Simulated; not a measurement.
All-electron atom: Si in [Ne] 3s2 3p1.5 4f0.5 (fractional occupations, a model configuration).

Method: scalar-relativistic Kohn-Sham, LDA (Slater exchange, Perdew-Zunger correlation), spin-unpolarised, spherical densities, point nucleus; computed with a radial shooting solver on a logarithmic mesh with Libxc functionals.

Energy parts (eV):
total: -7856.415
kinetic: 7868.423
electron-nucleus: -18734.721
Hartree: 3540.298
exchange-correlation: -530.415

Orbitals (lengths in bohr, moments of r in powers of bohr):
| orbital | occ. | eigenvalue (eV) | <r^4> | <r^2> |
|---|---|---|---|---|
| 1s | 2 | -1782.432 | 0.0007293 | 0.01679 |
| 2s | 2 | -142.6278 | 0.2815 | 0.3893 |
| 2p | 6 | -99.5005 | 0.3009 | 0.3665 |
| 3s | 2 | -14.2574 | 44.75 | 5.154 |
| 3p | 1.5 | -7.2262 | 116.5 | 8.012 |
| 4f | 0.5 | -0.2862 | 770900 | 782.2 |

The highest occupied level is 4f at -0.286 eV. Summed over all electrons, <r^2> = 416.4 bohr^2, which gives a Langevin (diamagnetic) susceptibility term of -330 x 10^-6 cm^3/mol. The density falls to 0.001 e/bohr^3 at r = 4.18 bohr.

Time and hardware: the run behind this took 0.14 s of wall time on one thread (processor not recorded).
